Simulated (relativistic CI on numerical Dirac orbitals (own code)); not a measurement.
## What each ingredient does to the levels of Lr XCV

Base calculation: Dirac-Coulomb-Breit CI, KLI orbitals optimised for each configuration, model QED (radiative potential, 1s self-energy scaled to tabulated hydrogen-like ionisation energies), unscaled Slater integrals.

Configurations in the expansion (outside the closed core 1s2): 2s2.2p5, 2s.2p6, 2s2.2p4.3s, 2s2.2p4.3p, 2s2.2p4.3d, 2p6.3s, 2p6.3p, 2s.2p5.3s, 2p6.3d, 2s.2p5.3p, 2s2.2p4.4s, 2s.2p5.3d, 2s2.2p4.4p, 2s2.2p4.4d, 2s2.2p4.4f, 2s2.2p3.3s2, 2s2.2p3.3s.3p, 2s2.2p4.5s, 2s2.2p3.3s.3d, 2s2.2p4.5p, 2s2.2p3.3p2, 2s2.2p4.5d, 2s2.2p4.5f, 2s2.2p4.5g, 2s2.2p3.3p.3d, 2s.2p5.4s, 2s.2p4.3s2, 2s2.2p3.3d2, 2s.2p5.4p, 2s.2p5.4d, 2s.2p5.4f, 2s.2p4.3s.3p, 2s.2p4.3s.3d, 2s.2p4.3p2, 2s.2p4.3p.3d, 2s.2p5.5s. Levels of other configurations are missing.

Variants: (1) configuration mixing switched off. Shifts of the energy above 2s2.2p5 2P°_3/2, in eV, for the lowest level and the first level of each name with at least 55 % of one term (blank where a level changes its place among those of its configuration and J or its character, or is not in the variant):

| Level | Base | Δ(1) |
| --- | --- | --- |
| 2s2.2p5 2P°_3/2 | 0.0 | 0.0 |
| 2s2.2p5 2P°_1/2 | 6968.8 | -1.8 |
| 2s.2p6 2S_1/2 | 7795.9 | -0.5 |
| 2s2.2p4.3s 4P_5/2 | 16056.6 | -0.8 |
| 2s2.2p4.3s 2P_3/2 | 16075.1 | -0.8 |
| 2s2.2p4.3s 2S_1/2 | 16167.0 | +0.6 |
| 2s2.2p4.3p 2P°_1/2 | 16397.4 | +0.5 |
| 2s2.2p4.3p 4D°_7/2 | 18289.1 | -1.4 |
| 2s2.2p4.3d 2D_3/2 | 18617.8 | +0.3 |
| 2s2.2p4.3d 4F_9/2 | 18913.8 | -1.9 |
| 2s2.2p4.3d 2P_1/2 | 18937.6 | -2.1 |
| 2s2.2p4.3s 4P_3/2 | 23065.3 | -1.3 |
| 2s2.2p4.3s 2D_5/2 | 23079.8 | -1.7 |
| 2s2.2p4.3s 2P_1/2 | 23080.7 | -1.7 |
| 2s2.2p4.3s 2D_3/2 | 23092.8 | -1.4 |
| 2s.2p5.3s 4P°_5/2 | 23772.3 | -1.2 |
| 2s.2p5.3s 2P°_3/2 | 23821.1 | -1.3 |
| 2s2.2p4.4s 4P_5/2 | 23823.8 | -3.5 |
| 2s2.2p4.4s 2P_3/2 | 23829.5 | -3.1 |
| 2s.2p5.3s 2P°_1/2 | 23928.3 | 0.0 |
| 2s2.2p4.4s 2S_1/2 | 23930.6 | -3.3 |
| 2s2.2p4.4p 2P°_1/2 | 24025.0 | -4.5 |

At this charge energies of transitions that change n are usually good to better than 1 %, and those within a shell (Δn = 0) to a few per cent.

Ionisation energy from the two ground configurations alone: base 32852.7 eV. The NIST ASD value (theoretical) is 32900 eV.

LS names give the leading component of a level, which can be under half, so a name can repeat, a term be missing and a line seem to break the LS rules.

Time and hardware: of two timed runs behind this, the shorter needed 2.6 s of wall time and the longer 2.7 s, on one thread (processor not recorded).
